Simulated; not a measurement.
Reactions of H2S2Sn (`[SH][Sn][SH]`).

Computed with an electronic-structure code on PBE0-D4/def2-TZVP structures; ΔE is electronic, products minus reactants. CCSD(T)/CBS adds triple-zeta CCSD(T) − MP2 to the extrapolated MP2 energy (def2 sets, frozen cores). This one scheme is used for every species, atoms too. DFT in def2-TZVPP. Open shells (•) are unrestricted, without spin–orbit coupling. Spin–orbit coupling would lower the free atoms: a little for S; strongly for Sn. def2 core potentials past Kr. For Se, Sn outer-core shells are correlated without core-valence functions, so the limit isn't a true one: a few kJ/mol of doubt a bond, and 10 to 20 or more in all where bonds break to atoms. Scalar relativity is left out up to krypton. One conformer a species, not always the lowest.

| reaction | MP2/CBS(def2) (eV) | B2PLYP (eV) | CCSD/CBS(def2) (eV) | CCSD(T)/CBS(def2) (eV) |
| --- | --- | --- | --- | --- |
| `[SH][Sn][SH]` + `O[SiH2]O[SiH2]F` → `[F][Sn][SH]` + `O[SiH2]O[SiH2]S` | 0.89 | 0.87 | 0.89 | 0.86 |
| `[SH][Sn][SH]` + `OC(F)[SeH]` → `[OH][Sn][SH]` + `FC(S)[SeH]` | 0.41 | 0.50 | 0.47 | 0.46 |
| `[SH][Sn][SH]` + H₂O → `[OH][Sn][SH]` + H₂S | 0.48 | 0.37 | 0.43 | 0.44 |
| `[SH][Sn][SH]` + `C[S][Al]([F])[Cl]` → `C[S][Sn][SH]` + `[F][Al]([SH])[Cl]` | -0.11 | -0.05 | -0.07 | -0.08 |
| `[SH][Sn][SH]` + `[CH3][SnH2][CH2][SiH3]` → `[CH3][Sn][SH]` + `[SiH3][CH2][SnH2][SH]` | 0.53 | 0.52 | 0.49 | 0.50 |
| `[SH][Sn][SH]` + `CC(C)OC(C)(C)C` → `CC(C)[O][Sn][SH]` + `CC(C)(C)S` | 0.04 | 0.16 | 0.15 | 0.12 |
| `[SH][Sn][SH]` + NH₃ → `[NH2][Sn][SH]` + H₂S | 0.66 | 0.62 | 0.62 | 0.63 |
| `[SH][Sn][SH]` → 2 H• + 2 S• + Sn• | 14.34 | 13.76 | 13.84 | 14.22 |
| `[SH][Sn][SH]` + CH₃SH → `C[S][Sn][SH]` + H₂S | -0.05 | 0.02 | 0.00 | -0.03 |
| `[SH][Sn][SH]` + `BCCl` → `[SH][Sn][Cl]` + `BCS` | -0.46 | -0.45 | -0.46 | -0.44 |

Largest T1 diagnostic: 0.017, for `[OH][Sn][SH]`.

Wall-clock times of runs on species here (3 to 24 atoms): PBE0-D4/def2-TZVPP single point (24 runs), 0.2 to 15 s each on 2 to 4 threads, plus one NVIDIA H100 GPU for 3 of the runs; PBE0-D4/def2-TZVP vibrational analysis (18 runs), 0.8 s to 5.7 min each on 2 to 4 threads. They ran on various AMD EPYC, Arm Neoverse and Intel Xeon processors (where recorded). Some hosts and some GPUs were shared, so the times are rough. The program was a development build.
